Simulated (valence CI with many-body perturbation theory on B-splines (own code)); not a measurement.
**Level structure of Fl42+**

Level of theory: configuration interaction combined with many-body perturbation theory (CI+MBPT): four valence electrons over a frozen Dirac-Fock core [Xe] 4f14, radial functions for each j: 7 s, 7 p, 8 d, 6 f, 4 g, 1 h, with the one-electron correlation potential Σ1, the two-electron term Σ2, the three-electron term Σ3, Breit, model QED; selected CI, second order for the rest, scaled by the run's own slope (own B-spline code, finite nucleus).

The last digits are not significant, and no measured levels were compared; by estimate large intervals hold to a few tenths of a per cent, small ones and those within an open d or f shell to about a per cent. Excitations out of the core, of the other parity, are not computed and may begin above about 137 eV (a cautious bound); beyond it only levels of the ground parity were kept, without lifetimes. The start configuration was taken from a lighter ion of the sequence.

Levels 1 to 34 of 34, with energies above the lowest level, (5d3/2^4) J=0. "Leading %" is the weight of the configuration and term that name the level; weights of strongly mixed levels are sums over their largest components and can fall short. In the jj column 3d3/2^4 stands for four electrons in 3d with j = 3/2. Lifetimes count E1, E2, E3, M1 and M2 decay at the calculated energies, and are blank where another channel may lead or the interval is too uncertain; long ones can be off by a factor of two.

```tsv
No.	Configuration	Term	J	E (cm⁻¹)	Leading %	g	Lifetime	Second component	Leading jj
1	5d4	3P	0	0	61			23 % 5d4 5D	5d3/2^4 (99 %)
2	5d4	5D	1	335670	53	1.497	1.14 μs	47 % 5d4 3P	5d3/2^3 5d5/2 (100 %)
3	5d4	3F	4	371250	27	1.055		26 % 5d4 1G	5d3/2^3 5d5/2 (100 %)
4	5d4	5D	2	379320	24	1.175	205 μs	21 % 5d4 1D	5d3/2^3 5d5/2 (98 %)
5	5d4	3F	3	387130	32	1.095		20 % 5d4 3G	5d3/2^3 5d5/2 (99 %)
6	5d4	5D	2	694050	61	1.350	697 ns	15 % 5d4 3P	5d3/2^2 5d5/2^2 (99 %)
7	5d4	5D	0	696000	68		534 ns	24 % 5d4 1S	5d3/2^2 5d5/2^2 (99 %)
8	5d4	3H	4	706550	40	1.136	1.14 μs	31 % 5d4 5D	5d3/2^2 5d5/2^2 (99 %)
9	5d4	5D	3	709430	47	1.199	1.14 μs	26 % 5d4 3G	5d3/2^2 5d5/2^2 (98 %)
10	5d4	3H	5	721850	65	1.087	2.37 μs	34 % 5d4 3G	5d3/2^2 5d5/2^2 (100 %)
11	5d4	1I	6	732620	56	1.068		43 % 5d4 3H	5d3/2^2 5d5/2^2 (100 %)
12	5d4	3D	1	733730	46	1.030	1.29 μs	37 % 5d4 3P	5d3/2^2 5d5/2^2 (99 %)
13	5d4	3F	3	740670	45	1.044	1.86 μs	24 % 5d4 3G	5d3/2^2 5d5/2^2 (99 %)
14	5d4	3G	4	746240	50	1.036	5.73 μs	41 % 5d4 1G	5d3/2^2 5d5/2^2 (99 %)
15	5d4	3F	2	748710	35	1.068	3.73 μs	29 % 5d4 3P	5d3/2^2 5d5/2^2 (99 %)
16	5d4	3F	2	782170	55	0.962	1.16 μs	27 % 5d4 3P	5d3/2^2 5d5/2^2 (99 %)
17	5d4	3F	4	795170	64	1.173	4.21 μs	31 % 5d4 1G	5d3/2^2 5d5/2^2 (99 %)
18	5d4	1D	2	829920	53	1.080	19.9 μs	22 % 5d4 3P	5d3/2^2 5d5/2^2 (98 %)
19	5d4	1S	0	876310	59		5.00 μs	41 % 5d4 3P	5d3/2^2 5d5/2^2 (97 %)
20	5d4	5D	4	1066900	44	1.187	588 ns	23 % 5d4 3H	5d3/2 5d5/2^3 (99 %)
21	5d4	3F	3	1068600	38	1.241	530 ns	38 % 5d4 5D	5d3/2 5d5/2^3 (99 %)
22	5d4	3D	1	1081900	42	1.076	444 ns	30 % 5d4 3P	5d3/2 5d5/2^3 (99 %)
23	5d4	3G	5	1089500	65	1.138	1.05 μs	34 % 5d4 3H	5d3/2 5d5/2^3 (100 %)
24	5d4	3H	6	1092700	56	1.090	1.28 μs	43 % 5d4 1I	5d3/2 5d5/2^3 (100 %)
25	5d4	3F	2	1108100	45	1.054	703 ns	35 % 5d4 3P	5d3/2 5d5/2^3 (99 %)
26	5d4	3D	3	1114100	36	1.087		28 % 5d4 1F	5d3/2 5d5/2^3 (99 %)
27	5d4	1S	0	1131900	64			31 % 5d4 3P	5d3/2 5d5/2^3 (97 %)
28	5d4	3P	1	1150100	85	1.382		11 % 5d4 3D	5d3/2 5d5/2^3 (99 %)
29	5d4	3F	3	1152500	62	1.059		34 % 5d4 1F	5d3/2 5d5/2^3 (100 %)
30	5d4	1G	4	1155100	60	1.055		25 % 5d4 3F	5d3/2 5d5/2^3 (99 %)
31	5d4	1D	2	1161400	50	1.122		27 % 5d4 3P	5d3/2 5d5/2^3 (98 %)
32	5d4	3F	4	1456000	45	1.178		20 % 5d4 1G	5d5/2^4 (99 %)
33	5d4	1D	2	1478500	28	1.155		27 % 5d4 3P	5d5/2^4 (99 %)
34	5d4	3P	0	1540700	59			37 % 5d4 1S	5d5/2^4 (98 %)
```

The ionisation energy to 5d3 2D_3/2 of the next ion comes out as 1618.2 eV. All 34 levels together are meant to be complete up to 1108200 cm⁻¹.

Run time: the calculation behind this took 85 s (wall time) on one thread of Intel Xeon at 2.3 GHz. The host was shared with other jobs.
